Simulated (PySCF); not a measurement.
Ga(H)2(Me)(NH3) (CH8GaN), SMILES N.[GaH2][CH3] (of its parts, which are bonded in the computed structure), neutral, multiplicity 1. Atoms are numbered in the order given.

```xyz
11

Ga    -0.4817    -0.1309     0.0000
H     -1.2655     0.1303     1.3659
H     -1.2655     0.1303    -1.3659
C      0.9962    -1.4790     0.0000
H      0.5704    -2.5042     0.0000
H      1.6405    -1.3976    -0.9003
H      1.6405    -1.3976     0.9003
N      0.7027     1.7022     0.0000
H      1.3082     1.7605    -0.8295
H      0.0985     2.5345     0.0000
H      1.3082     1.7605     0.8295
```

Coordinates come from a PBE-D3(BJ)/def2-SVP optimisation. The structure was generated by enumeration; whether it is a known compound was not checked.

All values below come from PBE-D3(BJ)/def2-SVP (PySCF).

Frequencies are harmonic and unscaled.

Computed normal modes with their intensities:
```tsv
mode	ν (cm⁻¹)	IR (km/mol)	moving atoms (share of kinetic energy)
1	92	0.0	H 97 %
2	100	0.3	H 96 %
3	127	4.0	H 34 %, C 29 %, N 23 %, Ga 14 %
4	316	15.7	N 65 %, Ga 20 %, H 16 %
5	345	6.1	H 97 %
6	411	16.1	H 99 %
7	475	13.0	H 89 %
8	537	26.1	C 62 %, H 22 %, Ga 16 %
9	647	39.2	H 85 %, N 13 %
10	660	76.1	H 84 %, N 9 %
11	719	152.1	H 84 %, C 13 %
12	728	143.7	H 98 %
13	738	69.1	H 79 %, C 19 %
14	1133	114.4	H 83 %, N 17 %
15	1167	4.1	H 81 %, C 19 %
16	1385	1.8	H 95 %
17	1391	0.4	H 95 %
18	1575	16.9	H 95 %
19	1576	18.7	H 95 %
20	1834	331.7	H 98 %
21	1843	158.0	H 99 %
22	2961	15.5	H 97 %
23	3058	19.2	H 91 %, C 9 %
24	3058	12.8	H 91 %, C 9 %
25	3391	10.1	H 98 %
26	3518	32.4	H 92 %, N 8 %
27	3520	35.5	H 92 %, N 8 %
```
